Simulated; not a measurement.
Results of a calculation; reference values are marked as such.
All-electron atom: Cf40+ in [Kr] 4d10 4f12.

Level of theory: scalar-relativistic Kohn-Sham, PBE, spin-polarised, spherical densities, finite nucleus; open shells are filled with parallel spins first (spin-orbit coupling, left out, can overturn this in heavy ions); Fermi nuclear charge, rms radius 5.84 fm (estimated from 0.836 A^(1/3) + 0.57 fm) (a radial shooting solver on a logarithmic mesh with Libxc functionals).

Energy parts (hartree):
total: -32047.9210
kinetic: 38892.4269
electron-nucleus: -78945.2315
Hartree: 8476.1736
exchange-correlation: -471.2900

Orbitals (lengths in bohr, moments of r in powers of bohr; <r^-3> diverges for s and p1/2):
orbital  occ.  eigenvalue (hartree)      <r^2>  <r^-3>       <r^4>
1s up       1             -5033.453  0.0002179       -   1.389e-07
1s down     1             -5033.454  0.0002179       -   1.389e-07
2s up       1             -1008.025   0.003225       -  0.00001837
2s down     1             -1008.021   0.003225       -  0.00001837
2p up       3             -827.9951   0.002988   62520  0.00001790
2p down     3             -827.9911   0.002988   62520  0.00001789
3s up       1             -298.2840    0.02060       -   0.0006401
3s down     1             -298.1789    0.02059       -   0.0006395
3p up       3             -248.9295    0.02263   15640   0.0007996
3p down     3             -248.8151    0.02262   15650   0.0007988
3d up       5             -210.3523    0.01891    1636   0.0006192
3d down     5             -210.2630    0.01889    1637   0.0006182
4s up       1             -114.8074    0.09084       -     0.01166
4s down     1             -114.6530    0.09090       -     0.01168
4p up       3             -98.29215     0.1061    4488     0.01609
4p down     3             -98.15063     0.1061    4481     0.01612
4d up       5             -83.36178     0.1115   443.8     0.01853
4d down     5             -83.22180     0.1117   442.9     0.01858
4f up       7             -68.51544     0.1001   105.7     0.01635
4f down     5             -68.35197     0.1003   105.5     0.01643

The highest occupied level is 4f down at -1860.0 eV. The spin density at the nucleus is -56.2 e/bohr^3 (1s 0.1, 2s -12.1, 3s -110.5, 4s 66.3). For comparison, the ionisation energy in NIST's Atomic Spectra Database is 1790 eV (theoretical). In exact Kohn-Sham theory the highest level is minus the ionisation energy, but local and semilocal functionals leave it too shallow, through self-interaction and a potential that decays too fast; potentials with the right tail come closer. The electron density at the nucleus is 1.147e+07 e/bohr^3 (large components only). Spin moment in Bohr magnetons: 2. The density falls to 0.001 e/bohr^3 at r = 0.97 bohr. Summed over all electrons, <r^2> = 3.527 bohr^2, which gives a Langevin (diamagnetic) susceptibility term of -2.79 x 10^-6 cm^3/mol.

Timing: the calculation behind this took 0.22 s of wall time on one thread (processor not recorded).
